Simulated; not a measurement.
## C3H7FMgO: where a starting geometry ends

The starting geometry of this gas-phase triplet was optimised with GFN2-xTB; its bonds are those of `CC(C)[O][Mg][F]`.

```xyz
13

C    -0.8065   -0.5331    1.1802
C     0.3336    0.0003    0.2934
C     1.1034   -1.1227   -0.4234
F    -1.5525    3.0037   -3.1400
Mg   -0.8263    1.9967   -1.8589
O    -0.0293    0.9939   -0.5060
H    -0.4307   -1.2472    1.9071
H    -1.5411   -1.0214    0.5418
H    -1.2959    0.2888    1.6973
H     1.0714    0.4465    1.0106
H     0.4212   -1.6256   -1.1072
H     1.4935   -1.8428    0.2899
H     1.9228   -0.7050   -1.0040
```

Predict what it relaxes into with PBE0-D4/def2-SVP.

It rearranges, giving a structure with F4 bridging Mg5 and H10, given below by its coordinates. Distances that change by over a tenth: F4–Mg5 (1.78 → 2.03 Å). Contacts that open: C2–H10 (1.12 → 1.56 Å). Contacts that close: F4–H10 (5.54 → 1.07 Å).

The energy falls by 1.42 eV over 40 steps:

```
step  E − E(last) (eV)
   1             1.423
   5             0.836
  10             0.490
  14             0.356
  18             0.262
  23             0.194
  27             0.136
  31             0.015
  36             0.001
  40             0.000
```

Final geometry (Å):

```xyz
13

C    -0.8789   -0.4062    1.0751
C    -0.1453   -0.1992   -0.2259
C     1.1093   -1.0076   -0.4404
F     0.3014    2.2741   -0.6203
Mg   -0.9857    1.7755   -2.1104
O    -0.8917    0.0280   -1.2953
H    -0.2012   -0.3771    1.9411
H    -1.3752   -1.3953    1.0682
H    -1.6664    0.3501    1.2100
H     0.3184    1.2867   -0.2069
H     0.8425   -2.0661   -0.6222
H     1.7766   -0.9751    0.4335
H     1.6598   -0.6559   -1.3257
```

The end wasn't checked by frequencies. Open shells are spin-unrestricted. The triplet needn't be the ground state. Run with an electronic-structure code, 7.9 min on 2 threads of AMD EPYC 7R43 64-Core Processor (Zen 3), on a shared host.
